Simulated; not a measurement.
The numbers below are computed, except where a source is named.
Cm77+, 19 electrons, occupied as [Ar] 3d1. Level of theory: scalar-relativistic Kohn-Sham, PBE, spin-unpolarised, spherical densities, point nucleus (a radial shooting solver on a logarithmic mesh with Libxc functionals).

Normalised radial functions P(r) = r R(r), r in bohr:

r               3s
0.0005785   0.4887
0.0007179   0.5603
0.000891    0.6397
0.001106    0.7263
0.001362    0.8155
0.00169     0.9119
0.002097    1.0084
0.002603    1.0991
0.003205    1.1730
0.003977    1.2243
0.004936    1.2342
0.006127    1.1837
0.007604    1.0508
0.009362    0.8249
0.01162     0.4736
0.01442     0.0026
0.0179     -0.5614
0.02204    -1.1294
0.02735    -1.6306
0.03394    -1.8813
0.04212    -1.7090
0.05186    -1.0397
0.06437     0.1338
0.07989     1.5263
0.09915     2.6794
0.1221      3.1433
0.1515      2.8007
0.188       1.8945
0.2334      0.9483
0.2873      0.3500
0.3566      0.0823
0.4426      0.0116

3s: eigenvalue -12107.2 eV, 2 radial nodes at r = 0.0144, 0.0630 bohr, <r> = 0.132 bohr, 90 % of the charge inside 0.193 bohr.

The calculation behind this took 0.09 s (wall time) on one thread (processor not recorded).
